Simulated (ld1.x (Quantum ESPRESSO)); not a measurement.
**Pseudopotential generation for Nd: RRKJ, revPBE, scalar-relativistic.**

neodymium, norm-conserving RRKJ (Kleinman–Bylander form), made with ld1.x (Quantum ESPRESSO) 7.5 (revPBE, scalar-relativistic). Core [Xe], reference 4f4 5d0 6s1 6p0 (charge +1). Waves: 6s (bound): rc 2.70 bohr; 6p (bound, empty): rc 3.35 bohr; 4f (bound): rc 0.85 bohr; 5d (bound, empty): rc 3.90 bohr. Local part: the d channel. Core correction: Bessel-smoothed model core, default radius (core density twice the valence density).

All-electron outer shells of the reference configuration (revPBE, scalar-relativistic, ld1.x):

```csv
shell,level (eV),outermost node (bohr),outermost maximum (bohr)
5s,-46.40,0.72,1.32
5p,-28.02,0.77,1.50
6s,-8.08,1.76,3.55
4f,-7.59,–,0.67
5d,-7.23,0.88,2.16
6p,-5.18,2.10,4.51
```

**Question.** Does the generator finish with these settings?

**Answer.** No. ld1.x (Quantum ESPRESSO) 7.5 stopped with "compute_chi: n is too large": the Bessel-function wave could not be built (negative determinant in compute_phi), and the routine for χ then failed on it.

The run behind this lasted 0.15 s of wall time on one thread (processor not recorded).
